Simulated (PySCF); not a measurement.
Intended: C3H3, doublet (typed; the unrestricted solution is spin-contaminated), geometry from GFN2-xTB, HF/def2-SVP, TDA run with PySCF.

PySCF was given this input:
```python
from pyscf import gto, scf, tdscf

mol = gto.Mole()
mol.atom = '''
    C     0.00115726    0.01003220    0.11038988
    C     0.01388675    0.12038277    1.32463807
    C    -0.01295680   -0.11232118   -1.23593195
    H     0.02483153    0.21526197    2.36864642
    H     0.90225786   -0.24555186   -1.78366465
    H    -0.93961264   -0.07827287   -1.77955781
'''
mol.basis = 'sto-3g'
mol.spin = 1
mol.verbose = 4
mol.build()

mf = scf.UHF(mol)
mf.kernel()
td = mf.TDA()
td.nstates = 5
td.kernel()
td.analyze()
```

Output, abridged:

```
PySCF version 2.14.0

[INPUT] verbose = 4
[INPUT] num. atoms = 6
[INPUT] num. electrons = 21
[INPUT] charge = 0
[INPUT] spin (= nelec alpha-beta = 2S) = 1
[INPUT] symmetry False subgroup None
[INPUT] Mole.unit = angstrom
[INPUT] Symbol           X                Y                Z      unit          X                Y                Z       unit  Magmom
[...]
nuclear repulsion = 53.8286223922922
number of shells = 12
number of NR pGTOs = 54
number of NR cGTOs = 18
basis = sto-3g
ecp = {}

******** <class 'pyscf.scf.uhf.UHF'> ********
method = UHF
initial guess = minao
damping factor = 0
level_shift factor = 0
DIIS = <class 'pyscf.scf.diis.CDIIS'>
diis_start_cycle = 1
diis_space = 8
diis_damp = 0
SCF conv_tol = 1e-09
SCF conv_tol_grad = None
SCF max_cycles = 50
direct_scf = True
direct_scf_tol = 1e-13
number electrons alpha = 11  beta = 10
Set gradient conv threshold to 3.16228e-05
init E= -114.381943346987

cycle= 1 E= -113.76608675438  delta_E= 0.616  |g|= 0.184  |ddm|= 2.38
cycle= 2 E= -113.802775180338  delta_E= -0.0367  |g|= 0.0757  |ddm|= 0.334
cycle= 3 E= -113.813018817966  delta_E= -0.0102  |g|= 0.0406  |ddm|= 0.168
cycle= 4 E= -113.816178272972  delta_E= -0.00316  |g|= 0.0274  |ddm|= 0.086
cycle= 5 E= -113.818425971793  delta_E= -0.00225  |g|= 0.0195  |ddm|= 0.0901
cycle= 6 E= -113.819531782933  delta_E= -0.00111  |g|= 0.0165  |ddm|= 0.0538
cycle= 7 E= -113.82175552325  delta_E= -0.00222  |g|= 0.0123  |ddm|= 0.125
cycle= 8 E= -113.823475378047  delta_E= -0.00172  |g|= 0.0042  |ddm|= 0.193
cycle= 9 E= -113.823382251418  delta_E= 9.31e-05  |g|= 0.00438  |ddm|= 0.0452
cycle= 10 E= -113.823545408195  delta_E= -0.000163  |g|= 0.000611  |ddm|= 0.0596
cycle= 11 E= -113.823545391563  delta_E= 1.66e-08  |g|= 0.000429  |ddm|= 0.00525
cycle= 12 E= -113.82354647849  delta_E= -1.09e-06  |g|= 8.21e-05  |ddm|= 0.00404
cycle= 13 E= -113.823546482756  delta_E= -4.27e-09  |g|= 5.18e-05  |ddm|= 0.00111
cycle= 14 E= -113.823546499325  delta_E= -1.66e-08  |g|= 1.41e-05  |ddm|= 0.000448
cycle= 15 E= -113.823546500149  delta_E= -8.24e-10  |g|= 5.51e-06  |ddm|= 0.000212
Extra cycle  E= -113.823546500216  delta_E= -6.67e-11  |g|= 4.51e-06  |ddm|= 1.09e-05
converged SCF energy = -113.823546500216  <S^2> = 1.1356579  2S+1 = 2.3542794

******** <class 'pyscf.tdscf.uhf.TDA'> for <class 'pyscf.scf.uhf.UHF'> ********
nstates = 5
deg_eia_thresh = 1.000e-03
wfnsym = None
conv_tol = 1e-05
eigh lindep = 1e-12
eigh level_shift = 0
eigh max_cycle = 100

Excitation energies (eV)
[ 6.60072834  7.17697546  8.19177895  8.67694642 10.00940946]

** Excitation energies and oscillator strengths **
Excited State   1:      6.60073 eV    187.83 nm  f=0.0000
       8b ->   13b      0.11398
      10b ->   11b     -0.97129
      10b ->   13b      0.17913
Excited State   2:      7.17698 eV    172.75 nm  f=0.0021
      10a ->   12a     -0.66030
      11a ->   13a      0.11993
       8b ->   12b     -0.12368
       9b ->   11b      0.14108
      10b ->   12b     -0.68493
Excited State   3:      8.19178 eV    151.35 nm  f=0.0364
      11a ->   13a     -0.26439
       9b ->   11b     -0.90832
       9b ->   13b      0.14144
      10b ->   12b     -0.27767
Excited State   4:      8.67695 eV    142.89 nm  f=0.0000
       9a ->   12a      0.31682
      11a ->   12a     -0.91802
       9b ->   12b      0.16474
      10b ->   11b      0.10689
Excited State   5:     10.00941 eV    123.87 nm  f=0.0000
      10a ->   13a     -0.32385
      11a ->   12a     -0.20485
       9b ->   12b     -0.91502

** Transition electric dipole moments (AU) **
state          X           Y           Z        Dip. S.      Osc.
  1         0.0000      0.0000     -0.0000      0.0000      0.0000
  2        -0.0011     -0.0098     -0.1082      0.0118      0.0021
  3         0.0044      0.0385      0.4240      0.1813      0.0364
  4        -0.0000     -0.0000      0.0000      0.0000      0.0000
  5        -0.0000     -0.0000      0.0000      0.0000      0.0000

** Transition velocity dipole moments (imaginary part, AU) **
state          X           Y           Z        Dip. S.      Osc.
  1        -0.0000      0.0000     -0.0000      0.0000      0.0000
  2        -0.0001     -0.0012     -0.0131      0.0002      0.0004
  3         0.0006      0.0050      0.0552      0.0031      0.0068
  4        -0.0000      0.0000     -0.0000      0.0000      0.0000
  5        -0.0000     -0.0000      0.0000      0.0000      0.0000

** Transition magnetic dipole moments (imaginary part, AU) **
state          X           Y           Z
  1        -0.0059     -0.0507     -0.5582
  2        -0.0000     -0.0000      0.0000
  3        -0.0000      0.0000     -0.0000
  4        -0.0017     -0.0144     -0.1581
  5        -0.0001     -0.0013     -0.0142
```

### Question
What went wrong, and how is it mended?

### Answer
A minimal basis was used for excited states. The run ends without an error and gives excitation energies of 6.60, 7.18, 8.19, 8.68, 10.01 eV, where the correct input gives 4.57, 5.49, 5.91, 6.41, 7.63 eV. Mend: def2-SVP.
```diff
 '''
-mol.basis = 'sto-3g'
+mol.basis = 'def2-svp'
 mol.spin = 1
```
